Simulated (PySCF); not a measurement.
Spectra and structures to be paired. Method: TDDFT B3LYP/def2-SVPD, vertical, gas phase, core orbitals frozen in the response (PySCF). Geometries: PBE0-D3(BJ)/def2-SVP; one conformer of each isolated species. Triplets are in the Tamm–Dancoff approximation.

A. `[H][Si](C)(C)OC(C)=O`
B. `FC(F)(F)C1CC(=O)C1`
C. `C=C(C)CC(F)=C(F)F`

Lowest singlet levels (six at most, fewer where fewer were computed) with oscillator strengths:

1. 5.91 eV (f 0.048); 6.29 eV (f 0.002); 6.43 eV (f 0.070); 6.75 eV (f 0.015); 6.90 eV (f 0.031); 7.14 eV (f 0.012)
2. 5.73 eV (f 0.001); 7.16 eV (f 0.027); 7.44 eV (f 0.041); 7.58 eV (f 0.005); 7.63 eV (f 0.034); 7.90 eV (f 0.016); T1 5.23 eV
3. 4.30 eV (f 0.000); 6.76 eV (f 0.032); 7.35 eV (f 0.000); 7.61 eV (f 0.001); 7.69 eV (f 0.001); 7.73 eV (f 0.008)

Question: Which spectrum belongs to which structure?

Answer: 1 = C, 2 = A, 3 = B.
- A: S1 at 5.73 eV, HOMO→LUMO (95%); Löwdin shares by element: HOMO oxygen 78%, carbon 16% or more; LUMO carbon 43% or more, oxygen 38% (atoms not listed hold the other 19%); HOMO -7.74 and LUMO -0.19 eV.
- B: S1 at 4.30 eV, HOMO→LUMO (99%); S1 has the pattern of n→π* at C=O; HOMO -7.52 and LUMO -1.44 eV; point group Cs, 2 of its 6 listed states under f = 0.0005.
- C: S1 at 5.91 eV, HOMO→LUMO (81%); Löwdin shares by element: HOMO carbon 57% or more, fluorine 11% or more (atoms not listed hold the other 33%); LUMO carbon 62% or more (atoms not listed hold the other 38%); HOMO -7.01 and LUMO -0.36 eV.

Run times: 3 timed runs behind this (TDDFT B3LYP/def2-SVPD; inputs of 14 to 17 atoms) needed 50 s to 7 min of wall time each, on one thread of AMD EPYC or Arm Neoverse V2 (where recorded). Some hosts were shared, so the times are rough.
